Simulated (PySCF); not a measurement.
# How does the mean 17O shielding change from KT3/pcSseg-2 to B97-2/pcSseg-2?

All runs: PySCF with density fitting, gas phase, non-relativistic, closed shells, each molecule at its own PBE0-D3(BJ)/def2-TZVP geometry. Shieldings use GIAOs. KT3: no exact exchange; B97-2: 21 % exact exchange.

Mean 17O shielding (ppm):

| molecule | KT3/pcSseg-2 | B97-2/pcSseg-2 |
| --- | --- | --- |
| C=CC(=O)OCC | 29.8 | ? |
| O=C1CCOCC1 | -8.9 | -17.3 |
| C=CCOC(C)=O | 15.1 | 10.8 |
| COC(=O)C1CC1 | 54.6 | 49.4 |
| O=C(O)c1ccccc1F | 32.4 | 27.3 |
| c1nnco1 | 6.0 | 4.3 |
| OCC(Cl)(Cl)Cl | 268.4 | 283.8 |
| N#CC(N)=O | -74.8 | -97.6 |

Predict the missing value of `C=CC(=O)OCC` from the other molecules.

The functional change moves the other 7 molecules by -4.6 ppm on average (standard deviation 11.2), which puts `C=CC(=O)OCC` at 29.8 − 4.6 = 25.2 ppm. A straight line through the pairs, y = 1.097x − 8.62, gives 24.1 ppm. The run gave 26.3 ppm: the mean change misses by 1.1, the line by 2.2 ppm.

Which of the two rules would one have trusted beforehand?

Leaving out each listed molecule in turn and predicting it from the rest, the mean change misses by 7.72 ppm on average and the line by 5.84; so the fitted line, and for `C=CC(=O)OCC` it wasn't the closer one.

Is the change the same for all, and does it alter the order of the molecules?

Among the 7 molecules with both values given it runs from -22.8 ppm for `N#CC(N)=O` to +15.4 ppm for `OCC(Cl)(Cl)Cl`; `C=CC(=O)OCC` moves by -3.5 ppm, inside this range. The change is not of one sign for all. No pair among the 7 changes order.

The figures describe these molecules alone; neither level is taken as the truth.

Wall times with 7 to 15 atoms in the input: B97-2/pcSseg-2 NMR shielding (8 runs), 8.6 to 71 s each; KT3/pcSseg-2 NMR shielding (8 runs), 13 to 94 s each. They ran on 1 to 2 threads of various AMD EPYC, Arm Neoverse and Intel Xeon processors. The times give a sense of scale, and aren't a controlled comparison. The hosts were shared with other jobs, which can slow a run.
